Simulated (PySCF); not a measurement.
**`c1ccc(-c2ncncn2)cc1`: 4 charge schemes on one density**

C₉H₇N₃.
Z-matrix (Å and degrees, GFN2-xTB geometry), rows numbered from 1:
```
C 
C   1  1.3868
C   2  1.3811  1  120.12
C   3  1.3951  2  119.91  1     0.02
C   4  1.4582  3  120.11  2   179.95
N   5  1.3366  4  118.44  3  -179.99
C   6  1.3154  5  115.64  4   179.97
N   7  1.3240  6  125.72  5    -0.10
C   8  1.3240  7  114.14  6     0.16
N   9  1.3153  8  125.72  7    -0.06
C   4  1.3950  3  119.77  2     0.03
C  11  1.3811  4  119.92  3    -0.08
H   1  1.0804  2  119.92  3   180.00
H   2  1.0801  1  119.94  3   179.97
H   3  1.0787  2  121.30  1  -179.97
H   7  1.0837  6  117.14  5   179.94
H   9  1.0837  8  117.16  7   179.97
H  11  1.0786  4  118.81  3   179.92
H  12  1.0800  1  119.93  2  -180.00
```

Density: PBE0/pcSseg-1 (PySCF); schemes: Mulliken, IAO, Hirshfeld and ESP-fitted. Isolated species at its GFN2-xTB geometry (one conformer only).

Task: Give the atomic charges in each scheme.

Result: In e; atoms taken as equivalent share a row and are averaged (×n: the atom named and its like, n in all):

```json
{"atom": "C1", "environment": "aromatic CH carbon", "Mulliken": "-0.057", "IAO": "-0.135", "Hirshfeld": "-0.035", "ESP-fitted": "-0.031"}
{"atom": "C2/C12", "environment": "aromatic CH carbon", "Mulliken": "-0.061", "IAO": "-0.152", "Hirshfeld": "-0.045", "ESP-fitted": "-0.219"}
{"atom": "C3/C11", "environment": "aromatic CH carbon", "Mulliken": "+0.070", "IAO": "-0.130", "Hirshfeld": "-0.039", "ESP-fitted": "-0.001"}
{"atom": "C4", "environment": "substituted aromatic carbon", "Mulliken": "-0.410", "IAO": "-0.032", "Hirshfeld": "-0.018", "ESP-fitted": "-0.311"}
{"atom": "C5", "environment": "substituted aromatic carbon", "Mulliken": "+0.519", "IAO": "+0.275", "Hirshfeld": "+0.136", "ESP-fitted": "+1.125"}
{"atom": "N6/N10", "environment": "pyridine-type nitrogen", "Mulliken": "-0.463", "IAO": "-0.330", "Hirshfeld": "-0.154", "ESP-fitted": "-0.926"}
{"atom": "C7/C9", "environment": "aromatic CH next to a ring nitrogen", "Mulliken": "+0.299", "IAO": "+0.145", "Hirshfeld": "+0.097", "ESP-fitted": "+0.855"}
{"atom": "N8", "environment": "pyridine-type nitrogen", "Mulliken": "-0.423", "IAO": "-0.332", "Hirshfeld": "-0.178", "ESP-fitted": "-0.896"}
{"atom": "H13", "environment": "aromatic hydrogen", "Mulliken": "+0.094", "IAO": "+0.157", "Hirshfeld": "+0.054", "ESP-fitted": "+0.121"}
{"atom": "H14/H19", "environment": "aromatic hydrogen", "Mulliken": "+0.094", "IAO": "+0.157", "Hirshfeld": "+0.053", "ESP-fitted": "+0.149"}
{"atom": "H15/H18", "environment": "aromatic hydrogen", "Mulliken": "+0.082", "IAO": "+0.174", "Hirshfeld": "+0.044", "ESP-fitted": "+0.126"}
{"atom": "H16/H17", "environment": "aromatic hydrogen", "Mulliken": "+0.117", "IAO": "+0.170", "Hirshfeld": "+0.064", "ESP-fitted": "+0.012"}
```

Mean size of the charges over all atoms: ESP-fitted 0.372 e, Mulliken 0.204 e, IAO 0.181 e, Hirshfeld 0.074 e. Each set sums to the total charge, 0, to within 0.001 e. The IAO scheme projects the occupied orbitals on a minimal set of polarised atomic orbitals and counts the electrons in each atom's part of it. The Hirshfeld scheme divides the density at each point in proportion to the densities of the neutral, spherically averaged free atoms.

Lowest charge. The schemes don't all agree: Mulliken N6/N10 (-0.463); IAO N8 (-0.332); Hirshfeld N8 (-0.178); ESP-fitted N6/N10 (-0.926).

Highest charge. All schemes agree: Mulliken C5 (+0.519); IAO C5 (+0.275); Hirshfeld C5 (+0.136); ESP-fitted C5 (+1.125).

Task: Sum the charges by element.

Result: 
```tsv
element	atoms	Mulliken	IAO	Hirshfeld	ESP-fitted
C	9	+0.669	-0.165	+0.108	+2.052
N	3	-1.349	-0.992	-0.485	-2.747
H	7	+0.680	+1.158	+0.377	+0.695
```

Task: How closely do the schemes follow one another over all atoms?

Result: Correlation coefficient and root-mean-square difference: IAO with Hirshfeld 0.97, 0.114 e; Mulliken with ESP-fitted 0.95, 0.303 e; Hirshfeld with ESP-fitted 0.92, 0.460 e; Mulliken with Hirshfeld 0.90, 0.188 e; IAO with ESP-fitted 0.82, 0.394 e; Mulliken with IAO 0.82, 0.151 e.

Cost: the PBE0/pcSseg-1 NMR shielding run behind this (19 atoms in its input) needed 43 s on one thread (processor not recorded).
